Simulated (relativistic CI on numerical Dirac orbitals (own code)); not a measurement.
Forbidden lines of Ts LVII

Calculated at this level of theory: Dirac-Coulomb-Breit CI, orbitals from a KLI potential per configuration, QED by a radiative potential, unscaled Slater integrals (own radial code, finite nucleus).

Configuration list (outside the closed core [Kr]): 4d10.4f14.5s, 4d10.4f14.5p, 4d10.4f13.5s2, 4d10.4f14.5d, 4d10.4f14.5f, 4d10.4f14.5g, 4d10.4f12.5s.5p2, 4d10.4f13.5s.5p, 4d10.4f13.5p2, 4d10.4f12.5s2.5p, 4d9.4f14.5s2, 4d10.4f12.5s.5d2, 4d10.4f14.6s, 4d10.4f13.5p.5d, 4d10.4f13.5s.5d, 4d10.4f12.5s2.5d. Levels of other configurations are missing.

```
λ vac (nm)                           Lower                            Upper  Type   A (s⁻¹)  E lower (eV)  E upper (eV)
    1.3001       4d10.4f13.5s2 2F°_7/2 [3]   4d10.4f12.5s2.5p 2D°_5/2 [189]    E2  1.42e+09        438.34       1391.97
    1.3011       4d10.4f13.5s2 2F°_7/2 [3]   4d10.4f12.5s2.5p 2F°_7/2 [188]    E2  1.56e+09        438.34       1391.29
    1.3020       4d10.4f13.5s2 2F°_7/2 [3]   4d10.4f12.5s2.5p 2G°_9/2 [186]    E2  2.42e+07        438.34       1390.63
    1.3052       4d10.4f13.5s2 2F°_7/2 [3]   4d10.4f12.5s2.5p 2G°_9/2 [185]    E2  2.56e+09        438.34       1388.25
    1.3053       4d10.4f13.5s2 2F°_7/2 [3]  4d10.4f12.5s2.5p 4G°_11/2 [184]    E2  4.00e+08        438.34       1388.18
    1.3274         4d10.4f14.5s 2S_1/2 [1]      4d10.4f13.5s.5p 2D_3/2 [19]    E2  1.69e+09          0.00        934.07
    1.9906       4d10.4f13.5s2 2F°_7/2 [3]    4d10.4f12.5s2.5p 2D°_5/2 [52]    E2  1.03e+08        438.34       1061.18
    2.0017       4d10.4f13.5s2 2F°_5/2 [4]    4d10.4f12.5s2.5p 2F°_5/2 [66]    E2  8.75e+07        486.52       1105.92
    2.0147       4d10.4f13.5s2 2F°_7/2 [3]    4d10.4f12.5s2.5p 2F°_7/2 [49]    E2  1.61e+08        438.34       1053.73
    2.0181       4d10.4f13.5s2 2F°_5/2 [4]    4d10.4f12.5s2.5p 2G°_7/2 [65]    E2  2.90e+08        486.52       1100.88
    2.0189       4d10.4f13.5s2 2F°_7/2 [3]    4d10.4f12.5s2.5p 4F°_5/2 [48]    E2  6.67e+07        438.34       1052.46
    2.0203       4d10.4f13.5s2 2F°_7/2 [3]    4d10.4f12.5s2.5p 2H°_9/2 [47]    E2  9.90e+07        438.34       1052.02
    2.0296       4d10.4f13.5s2 2F°_5/2 [4]    4d10.4f12.5s2.5p 4I°_9/2 [64]    E2  2.74e+07        486.52       1097.40
    2.0311       4d10.4f13.5s2 2F°_7/2 [3]    4d10.4f12.5s2.5p 4H°_9/2 [45]    E2  7.29e+07        438.34       1048.78
    2.0331       4d10.4f13.5s2 2F°_7/2 [3]   4d10.4f12.5s2.5p 4I°_11/2 [44]    E2  1.07e+07        438.34       1048.18
    2.0740         4d10.4f14.5s 2S_1/2 [1]      4d10.4f13.5s.5p 4G_5/2 [10]    E2  4.39e+07          0.00        597.81
    3.1772  4d10.4f12.5s2.5p 4G°_11/2 [36]  4d10.4f12.5s2.5p 4H°_13/2 [187]    M1  8.23e+07       1000.54       1390.77
    3.1772  4d10.4f12.5s2.5p 4G°_11/2 [36]  4d10.4f12.5s2.5p 4H°_13/2 [187]    E2  1.07e+08       1000.54       1390.77
    3.1866  4d10.4f12.5s2.5p 2I°_13/2 [37]  4d10.4f12.5s2.5p 4H°_13/2 [187]    E2  1.02e+08       1001.69       1390.77
    3.1866  4d10.4f12.5s2.5p 2I°_13/2 [37]  4d10.4f12.5s2.5p 4H°_13/2 [187]    M1  1.31e+08       1001.69       1390.77
    3.1884   4d10.4f12.5s2.5p 2F°_7/2 [38]   4d10.4f12.5s2.5p 2D°_5/2 [189]    M1  2.05e+08       1003.11       1391.97
    3.1940   4d10.4f12.5s2.5p 2F°_7/2 [38]   4d10.4f12.5s2.5p 2F°_7/2 [188]    M1  1.41e+08       1003.11       1391.29
    3.1979  4d10.4f12.5s2.5p 4G°_11/2 [36]   4d10.4f12.5s2.5p 2G°_9/2 [185]    M1  1.97e+08       1000.54       1388.25
    3.1984  4d10.4f12.5s2.5p 4G°_11/2 [36]  4d10.4f12.5s2.5p 4G°_11/2 [184]    M1  7.70e+07       1000.54       1388.18
    3.1995   4d10.4f12.5s2.5p 2F°_7/2 [38]   4d10.4f12.5s2.5p 2G°_9/2 [186]    M1  8.04e+07       1003.11       1390.63
    3.1995   4d10.4f12.5s2.5p 2F°_7/2 [38]   4d10.4f12.5s2.5p 2G°_9/2 [186]    E2  8.93e+07       1003.11       1390.63
    3.2006   4d10.4f12.5s2.5p 2G°_9/2 [39]   4d10.4f12.5s2.5p 2F°_7/2 [188]    E2  1.34e+08       1003.91       1391.29
    3.2061   4d10.4f12.5s2.5p 2G°_9/2 [39]   4d10.4f12.5s2.5p 2G°_9/2 [186]    E2  1.01e+08       1003.91       1390.63
    3.2061   4d10.4f12.5s2.5p 2G°_9/2 [39]   4d10.4f12.5s2.5p 2G°_9/2 [186]    M1  1.17e+08       1003.91       1390.63
    3.2074  4d10.4f12.5s2.5p 2I°_13/2 [37]   4d10.4f12.5s2.5p 2G°_9/2 [185]    E2  1.64e+08       1001.69       1388.25
    3.2079  4d10.4f12.5s2.5p 2I°_13/2 [37]  4d10.4f12.5s2.5p 4G°_11/2 [184]    E2  7.12e+07       1001.69       1388.18
    3.2156  4d10.4f12.5s2.5p 4G°_11/2 [36]  4d10.4f12.5s2.5p 4I°_15/2 [183]    E2  1.49e+08       1000.54       1386.10
    3.2198   4d10.4f12.5s2.5p 2F°_7/2 [38]  4d10.4f12.5s2.5p 4G°_11/2 [184]    E2  6.97e+07       1003.11       1388.18
    3.2226      4d10.4f13.5s.5p 4D_7/2 [6]      4d10.4f13.5s.5p 2D_3/2 [19]    E2  6.09e+07        549.34        934.07
    3.2253  4d10.4f12.5s2.5p 2I°_13/2 [37]  4d10.4f12.5s2.5p 4I°_15/2 [183]    E2  5.06e+07       1001.69       1386.10
    3.2253  4d10.4f12.5s2.5p 2I°_13/2 [37]  4d10.4f12.5s2.5p 4I°_15/2 [183]    M1  2.10e+08       1001.69       1386.10
    3.2265   4d10.4f12.5s2.5p 2G°_9/2 [39]  4d10.4f12.5s2.5p 4G°_11/2 [184]    M1  1.04e+08       1003.91       1388.18
    3.2432      4d10.4f13.5s.5p 4D_7/2 [6]     4d10.4f13.5s.5p 4G_11/2 [18]    E2  1.00e+08        549.34        931.62
    3.2604     4d10.4f13.5s.5p 4G_5/2 [10]      4d10.4f13.5s.5p 4D_1/2 [26]    E2  1.16e+08        597.81        978.08
    3.3008      4d10.4f13.5s.5p 2G_7/2 [8]      4d10.4f13.5s.5p 2D_3/2 [19]    E2  1.22e+08        558.46        934.07
    3.3033      4d10.4f13.5s.5p 2D_5/2 [9]      4d10.4f13.5s.5p 2D_3/2 [19]    M1  2.02e+08        558.73        934.07
    3.3199      4d10.4f13.5s.5p 2G_9/2 [7]     4d10.4f13.5s.5p 4G_11/2 [18]    E2  5.39e+07        558.17        931.62
    3.3199      4d10.4f13.5s.5p 2G_9/2 [7]     4d10.4f13.5s.5p 4G_11/2 [18]    M1  2.01e+08        558.17        931.62
    3.3225      4d10.4f13.5s.5p 2G_7/2 [8]     4d10.4f13.5s.5p 4G_11/2 [18]    E2  4.37e+07        558.46        931.62
    3.3482     4d10.4f13.5s.5p 4F_3/2 [13]      4d10.4f13.5s.5p 4D_1/2 [26]    M1  2.00e+08        607.78        978.08
```

Terms are leading LS components. Brackets give the number of a level in order of energy, since labels repeat. The list gives strong lines, with weight on those to low levels, among the lowest 200 of 1620 levels, so that lines to higher ones, which can be the strongest, are missing. Levels whose partners in the same complex of configurations lie outside the list can be far off, and so can their lines. Rates are taken at the computed energies, electric ones in the length gauge.

At this charge energies of transitions that change n are usually good to better than 1 %, and those within a shell (Δn = 0) to a few per cent.

LS names give the leading component of a level, which can be under half, so a name can repeat, a term be missing and a line seem to break the LS rules.

The run behind this took 1.3 s (wall time) on one thread (processor not recorded).
